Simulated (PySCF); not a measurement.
HBrF₂OSi (SMILES O[Si](F)(F)Br), singlet, at a GFN2-xTB geometry.

Here is a job for PySCF.
```python
from pyscf import gto, scf
from pyscf.prop import polarizability

mol = gto.Mole()
mol.atom = '''
    O     1.973330    0.161691   -0.101116
    Si    0.563087   -0.401146    0.376484
    F     0.367305   -0.290397    1.946753
    F     0.409626   -1.956960    0.107725
    Br   -0.956636    0.705751   -0.661580
    H     2.820029   -0.152544    0.203135
'''
mol.basis = '6-31g'
mol.charge = 0
mol.spin = 0
mol.verbose = 4
mol.build()

mf = scf.RHF(mol)
mf.kernel()
alpha = mf.Polarizability().polarizability()[2, 2]
print('alpha_zz =', alpha)
```

**Question.** What does this run give for the Mulliken (on the basis functions themselves) charges in atom order, polarisability along z, HOMO energy, nuclear repulsion energy?

**Answer.** 
- Mulliken (on the basis functions themselves) charges in atom order: O1 -0.95, Si2 1.79, F3 -0.56, F4 -0.56, Br5 -0.22, H6 0.49
- polarisability along z: 23.3 bohr³
- HOMO energy: -12.61 eV
- nuclear repulsion energy: 460.4283 Eh
